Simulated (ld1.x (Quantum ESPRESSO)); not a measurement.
## Plane-wave convergence, TM potential for aluminium (Al)

aluminium, norm-conserving Troullier–Martins (Kleinman–Bylander form), made with ld1.x (Quantum ESPRESSO) 7.5 (LDA (PZ), scalar-relativistic). Core [Ne], reference 3s2 3p0.5 (charge +0.5). Waves: 3p (bound): rc 2.10 bohr; 3d channel at -0.15 Ry: rc 1.55 bohr; 3s (bound): rc 1.45 bohr. Local part: the s channel. Core correction: a·sin(br)/r model core inside 0.90 bohr.

The pseudo-atom Hamiltonian at the reference potential is diagonalised in spherical Bessel functions j_l(qr) that vanish at 20 bohr, with q² up to the cutoff. All-electron valence levels (Ry): 3p -0.4251, 3s -0.8220.

Task: How do the lowest levels (Ry) of each channel move with the cutoff, and are there ghosts?

Result:

```
cutoff (Ry)     p #1     p #2     d #1     s #1     s #2    f #1    f #2  Σ f·Δε (mRy)
          8  -0.4249  -0.0665  -0.0639  -0.7868  -0.1316  0.0314  0.1401          70.4
         12  -0.4250  -0.0665  -0.0647  -0.7890  -0.1320  0.0314  0.1401          65.9
         21  -0.4251  -0.0665  -0.0656  -0.8027  -0.1344  0.0314  0.1401          38.6
         30  -0.4251  -0.0665  -0.0659  -0.8160  -0.1369  0.0314  0.1401          11.9
         40  -0.4251  -0.0665  -0.0661  -0.8201  -0.1377  0.0314  0.1401           3.8
         50  -0.4251  -0.0665  -0.0661  -0.8203  -0.1378  0.0314  0.1401           3.4
         70  -0.4251  -0.0665  -0.0661  -0.8216  -0.1379  0.0314  0.1401           0.8
         90  -0.4251  -0.0665  -0.0661  -0.8217  -0.1380  0.0314  0.1401           0.5
        400  -0.4251  -0.0665  -0.0661  -0.8220  -0.1380  0.0314  0.1401           0.0
```

Result: no extra level below or beside the all-electron valence levels (p, d, s, f tested); 10 mRy is reached at 35 Ry and 1 mRy at 70 Ry.

The run behind this needed 1.1 s of wall time on one thread (processor not recorded).
